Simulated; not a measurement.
input.yaml

```yaml
crystal:
  periodic: [false, false, false]
  atoms:
    - { symbol: W, position_ang: [0.0, 0.0, 0.0] }
    - { symbol: Cl, position_ang: [1.1194, 0.0, 2.3356] }
    - { symbol: H, position_ang: [1.8219, 0.0, 0.6057] }
    - { symbol: H, position_ang: [0.0, 1.72, 0.0] }
    - { symbol: H, position_ang: [-1.72, 0.0, 0.0] }
    - { symbol: Cl, position_ang: [0.0, -2.39, 0.0] }
    - { symbol: H, position_ang: [0.0, 0.0, -1.72] }
basis:
  gaussian: { orbitals: def2-SVP }
hamiltonian:
  xc: pbe
  dispersion: d4
relax:
  f_tol: 0.15
  max_steps: 25
  restrain:
    - { distance: [1, 2], at: 1.37, k: 30.0 }
    - { distance: [0, 1], at: 3.59, k: 30.0 }
    - { distance: [0, 2], at: 2.92, k: 30.0 }
```

Launched with:

```bash
$ dft run input.yaml --threads 1 --pin off --max-ram 2048MiB --backend cpu --events-out ev --progress --plain --runs-dir out
```

Hardware: 1 thread of Arm Neoverse V1, with other jobs on the host.

Task: Roughly how long does this run take, and how much memory?

Result: 69 s, with a peak of 0.17 GiB, for 12 ionic steps.
